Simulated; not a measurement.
Someone meant to run B3LYP/6-31G** on ClCu, triplet, at a GFN2-xTB geometry (such geometries of metal compounds can be far from the true shape) (the multiplicity is a formal guess).

The program was given this input:
Input:
```yaml
crystal:
  periodic: [true, true, true]
  atoms:
    - {symbol: Cu, position_ang: [-0.00000000, -0.00000000, -0.78379974]}
    - {symbol: Cl, position_ang: [0.00000000, 0.00000000, 1.33707015]}
basis:
  gaussian:
    orbitals: 6-31G__.json
hamiltonian:
  xc: b3lyp
magnetization: {spin_polarized: true, initial_magnetization: 2}
```
The basis file holds 6-31G** in the JSON format of the Basis Set Exchange.

It wrote (shortened):

```
Error: YAML parse error: error: line 2 column 3: crystal: missing field `lattice` (a structure is typed as `lattice` and `atoms`, a molecule's as `atoms` in Å alone, or read from a run's directory, `checkpoint`)
 --> <input>:2:3
  |
1 | crystal:
2 |   periodic: [true, true, true]
  |   ^ crystal: missing field `lattice` (a structure is typed as `lattice` and `atoms`, a molecule's as `atoms` in Å alone, or read from a run's directory, `checkpoint`)
3 |   atoms:
4 |     - {symbol: Cu, position_ang: [-0.00000000, -0.00000000, -0.7837…
  |
```

Question: Find the mistake and give the fix.

Answer: periodic was left true beside a Gaussian basis. The program stops before any SCF cycle: `Error: YAML parse error: error: line 2 column 3: crystal: missing field 'lattice' (a structure is typed as 'lattice' and 'atoms', a molecule's as 'atoms' in Å alone, or read from a run's directory, 'checkpoint')`. Mend: periodic: [false, false, false].
```diff
 crystal:
-  periodic: [true, true, true]
+  periodic: [false, false, false]
   atoms:
```
The mended run converges to -2100.41335 Eh.
